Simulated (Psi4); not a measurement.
C₂H₆OS, charge +1, doublet, at a GFN2-xTB geometry (a state made from the parent by changing its charge; the spin is typed, not shown lowest).

Here is a job for Psi4.
```
memory 2 GB

molecule {
1 2
C    -1.30956027    0.64165426   -0.78188424
S     0.00505826   -0.41669803   -0.07959067
C     1.54492139    0.56256668   -0.18640788
O    -0.28988667   -0.66512662    1.30126565
H    -2.25756047    0.11057683   -0.72631947
H    -1.06745328    0.86084288   -1.81688002
H    -1.37449429    1.55165765   -0.18678638
H     1.41487689    1.47437405    0.39510721
H     2.36213553   -0.01741859    0.23740007
H     1.74849007    0.78282306   -1.22944318
}

set {
  basis 6-31g
  reference uks
}

energy('cam-b3lyp')
print_variables()
```

Predict the nuclear repulsion energy from Psi4 with CAM-B3LYP/6-31G.

184.1033 Eh

Estimate the <S^2> that CAM-B3LYP/6-31G returns for this input.

0.754

What number of basis functions does CAM-B3LYP/6-31G give?

52

What is the computed total energy (CAM-B3LYP/6-31G)?

-552.6220 Eh

These values belong to the state on which the SCF converged, which isn't shown to be the lowest.
